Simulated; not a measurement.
Reactions of H5SbSi (`[SiH3][SbH2]`).

Computed with an electronic-structure code on PBE0-D4/def2-TZVP structures; ΔE is electronic, products minus reactants. CCSD(T)/CBS is the MP2 limit (def2-TZVPP, def2-QZVPP) plus CCSD(T) − MP2 in def2-TZVPP, frozen cores. This one scheme is used for every species. DFT in def2-TZVPP. Elements past krypton have def2 core potentials. For Sb, Sn outer-core shells are correlated without core-valence functions, which leaves a few kJ/mol of doubt a bond. Each species was taken in one conformer, which may not be the lowest.

```tsv
reaction	CCSD(T)/CBS(def2) (eV)
`[SiH3][SbH2]` + `BCC(C)N` → `C[CH](N)[SbH2]` + `BC[SiH3]`	0.16
`[SiH3][SbH2]` + `C#CO` → `C#CO[SiH3]` + stibine	-0.55
`[SiH3][SbH2]` + `CCBS` → `CCBS[SiH3]` + stibine	-0.14
`[SiH3][SbH2]` + `CCBO` → `O[BH][SbH2]` + `CC[SiH3]`	0.42
`[SiH3][SbH2]` + `N=[CH][SnH3]` → `[SiH3]/N=[CH]\[SnH3]` + stibine	?
```

(1) Fill in the missing values. (Best estimate.)

Largest T1 diagnostic: 0.015, for `O[BH][SbH2]`.

Results:

(1) The program gave: `[SiH3][SbH2]` + `N=[CH][SnH3]` → `[SiH3]/N=[CH]\[SnH3]` + stibine: +0.04 eV.

Wall-clock times of runs on species here (4 to 15 atoms): PBE0-D4/def2-TZVPP single point (14 runs), 0.35 to 5.5 s each; PBE0-D4/def2-TZVP vibrational analysis (11 runs), 3.5 s to 4.3 min each. They ran on 2 to 4 threads of Arm Neoverse V1 or Arm Neoverse V2 (where recorded). Some hosts were shared with other jobs. The program was a development build.
